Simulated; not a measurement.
Reactions of `C[N](C)[AlH][NH2]`.

Computed with an electronic-structure code on PBE0-D4/def2-TZVP structures; ΔE is electronic, products minus reactants. CCSD(T)/CBS is the MP2 limit (def2-TZVPP, def2-QZVPP) plus CCSD(T) − MP2 in def2-TZVPP, frozen cores. This one scheme is used for every species. DFT in def2-TZVPP. For Br outer-core shells are correlated without core-valence functions, which leaves a few kJ/mol of doubt a bond. Scalar relativity is left out up to krypton. One conformer a species, not always the lowest. Close contacts that the SMILES don't draw, and that count in the energies: Al···F 2.03 Å in `N[SiH](F)[CH2][AlH2]`.

```
                                                                             reaction  ωB97M-V (eV)  PBE-D4 (eV)  CCSD(T)/CBS(def2) (eV)
                                 `C[N](C)[AlH][NH2]` + HBr → `[NH2][AlH][Br]` + `CNC`         -0.89        -0.86                   -0.89
        `C[N](C)[AlH][NH2]` + `[SiH3]N[SiH3]` → `[NH2][AlH][N]([SiH3])[SiH3]` + `CNC`         -0.21        -0.20                   -0.22
             `C[N](C)[AlH][NH2]` + `C[SiH2]C=O` → `[NH2][AlH][CH]=O` + `C[SiH2]N(C)C`          0.37         0.41                    0.39
`C[N](C)[AlH][NH2]` + `F[SiH2][CH2][AlH2]` → `C[N](C)[AlH2]` + `N[SiH](F)[CH2][AlH2]`         -0.17        -0.14                   -0.09
  `C[N](C)[AlH][NH2]` + `O=CO[SiH2][SiH3]` → `[NH2][AlH][O][SiH2][SiH3]` + `CN(C)C=O`         -1.16        -1.17                   -1.19
```

Largest T1 diagnostic: 0.016, for `O=CO[SiH2][SiH3]`.

Wall-clock times of runs on species here (2 to 16 atoms): PBE-D4/def2-TZVPP single point (15 runs), 0.55 to 5.5 s each on 2 to 4 threads, plus one NVIDIA H100 GPU for one of the runs; PBE0-D4/def2-TZVP vibrational analysis (12 runs), 3.5 s to 5.2 min each on 2 to 4 threads, plus one NVIDIA H100 GPU for one of the runs. They ran on various AMD EPYC, Arm Neoverse and Intel Xeon processors (where recorded). Some hosts and some GPUs were shared, so the times are rough. The program was a development build.
